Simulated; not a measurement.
Reactions of FH3O2SeSi (`O[Si](O)(F)[SeH]`).

Computed with an electronic-structure code on PBE0-D4/def2-TZVP structures; ΔE is electronic, products minus reactants. CBS: MP2 limit from def2 TZ/QZ plus the TZ coupled-cluster correction, frozen cores. This one scheme is used for every species. DFT in def2-TZVPP. For Ge, Se outer-core shells are correlated without core-valence functions, which leaves a few kJ/mol of doubt a bond. Scalar relativity is left out up to krypton. One conformer a species, not always the lowest.

```json
{"reaction": "`O[Si](O)(F)[SeH]` + `C=CC(=C)[SiH3]` → `C=C[Si](O)(O)F` + `C=C([SiH3])[SeH]`", "CCSD(T)/CBS(def2) (eV)": "0.77"}
{"reaction": "`O[Si](O)(F)[SeH]` + `[F][Ge]([F])([F])[Cl]` → `[F][Ge]([F])([Cl])[SeH]` + `O[Si](O)(F)F`", "CCSD(T)/CBS(def2) (eV)": "-1.08"}
{"reaction": "`O[Si](O)(F)[SeH]` + `[OH][GeH]([SH])[CH2]F` → `[OH][GeH]([SH])[SeH]` + `O[Si](O)(F)CF`", "CCSD(T)/CBS(def2) (eV)": "-0.17"}
{"reaction": "`O[Si](O)(F)[SeH]` + H₂O → `O[Si](O)(O)F` + H₂Se", "CCSD(T)/CBS(def2) (eV)": "?"}
{"reaction": "`O[Si](O)(F)[SeH]` + `[SiH3]S` → `S[SiH2][SeH]` + `O[SiH](O)F`", "CCSD(T)/CBS(def2) (eV)": "-0.09"}
{"reaction": "`O[Si](O)(F)[SeH]` + `CC(=O)Cl` → `O[Si](O)(F)Cl` + `CC(=O)[SeH]`", "CCSD(T)/CBS(def2) (eV)": "-0.49"}
{"reaction": "`O[Si](O)(F)[SeH]` + `N[SiH2]F` → `O[Si](O)(F)N[SiH2]F` + H₂Se", "CCSD(T)/CBS(def2) (eV)": "?"}
{"reaction": "`O[Si](O)(F)[SeH]` + `[F][AlH][SeH]` → `O[SiH](F)[SeH]` + `[OH][Al]([F])[SeH]`", "CCSD(T)/CBS(def2) (eV)": "-0.23"}
{"reaction": "`O[Si](O)(F)[SeH]` + `CO[SiH2][SiH](O)F` → `O[SiH](F)[SeH]` + `CO[SiH2][Si](O)(O)F`", "CCSD(T)/CBS(def2) (eV)": "?"}
```

(1) Fill in the missing values. (An estimate is asked.)

Largest T1 diagnostic: 0.014, for `CC(=O)Cl`.

## Answers

(1) The calculation gave: `O[Si](O)(F)[SeH]` + H₂O → `O[Si](O)(O)F` + H₂Se: -0.57 eV; `O[Si](O)(F)[SeH]` + `N[SiH2]F` → `O[Si](O)(F)N[SiH2]F` + H₂Se: -0.22 eV; `O[Si](O)(F)[SeH]` + `CO[SiH2][SiH](O)F` → `O[SiH](F)[SeH]` + `CO[SiH2][Si](O)(O)F`: -0.13 eV.

Wall times of runs on species here (3 to 14 atoms): PBE0-D4/def2-TZVPP single point (26 runs), 0.2 to 12 s each on 2 to 4 threads, plus one NVIDIA H100 GPU for 3 of the runs; PBE0-D4/def2-TZVP vibrational analysis (19 runs), 0.8 s to 3 min each on 2 to 4 threads. They ran on various AMD EPYC, Arm Neoverse and Intel Xeon processors (where recorded). Some hosts and some GPUs were shared, and the program was a development build.
